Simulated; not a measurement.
(1) Predict a relaxed structure of Pt(allyl)Cl(PH3) (C₃H₈ClPPt), charge 0, singlet, at B3LYP-D4/def2-SVP.

Answers

(1) 
```
atom   x (Å)   y (Å)   z (Å)
 Pt1   0.394  -0.084   0.362
  C2   0.914  -1.635  -1.091
  C3   0.199  -0.584  -1.718
  C4  -1.083  -0.224  -1.210
  H5   0.383  -2.512  -0.704
  H6   1.968  -1.786  -1.335
  H7   0.727   0.101  -2.391
  H8  -1.779  -1.005  -0.882
  H9  -1.558   0.683  -1.597
Cl10   2.090  -0.442   2.000
 P11  -0.410   1.528   1.806
 H12   0.498   2.549   2.174
 H13  -0.799   1.086   3.094
 H14  -1.543   2.325   1.492
```
The metal has 5 neighbours: C 2.19 Å, C 2.15 Å, C 2.16 Å, Cl 2.38 Å, P 2.31 Å. This is one stationary point.

In the def2 sets Pt takes a core potential; there is no spin–orbit coupling.

The B3LYP-D4/def2-SVP relaxation behind this (14 atoms in its input) took 38 s on 4 threads of Arm Neoverse N1. The host was shared, and the program was a development build.
